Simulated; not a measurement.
Starting geometry of a relaxation: H8O2Si3 (intended: SMILES O[SiH2][SiH2][SiH2]O), every atom displaced at random, sigma 0.10 A.

```xyz
13

O     -2.9870     0.5420     1.0130
Si    -1.5689     0.8016    -0.0232
Si     0.1386    -0.8163     0.6138
Si     1.8601    -0.5286    -0.6576
O      2.2939     1.1816    -0.8409
H     -3.3450    -0.4571     1.0839
H     -1.0972     2.0436     0.0037
H     -2.0732     0.5152    -1.3304
H     -0.5035    -2.0261     0.5432
H      0.5607    -0.3420     1.8166
H      1.3469    -0.7579    -2.1672
H      2.8093    -1.4763    -0.4279
H      2.5653     1.3204     0.3732
```
Charge 0, spin multiplicity 1.

Problem. Where does a relaxation with PBE/def2-TZVP, restricted take it?

Solution. After 11 energy evaluations the energy has fallen by 72.0 kcal/mol and the intended bonds are there. Against the start: Newly counted as bonds: O5–H13 (1.25 → 0.97 Å). The end point (C1): minimum.

Final geometry:
```xyz
13

O     -3.0836     0.5676     1.0337
Si    -1.7480     0.7198     0.0363
Si     0.0278    -0.7178     0.6192
Si     1.8995    -0.4850    -0.8013
O      2.5247     1.0670    -0.7872
H     -3.4627    -0.3219     1.1035
H     -1.3323     2.1472     0.1746
H     -2.1046     0.4606    -1.4000
H     -0.4407    -2.1453     0.5442
H      0.4489    -0.4673     2.0399
H      1.5094    -0.7271    -2.2224
H      2.9391    -1.4983    -0.4133
H      2.8225     1.4005     0.0729
```

Bonds are judged by distance (1.2 times the sum of covalent radii, 1.32 for bridging hydrogen, 1.5 where pieces are held stiffly; atoms across a flat four-ring of two O, N, S or halogen bridges, and doubly bridged s-block atoms, are not joined).
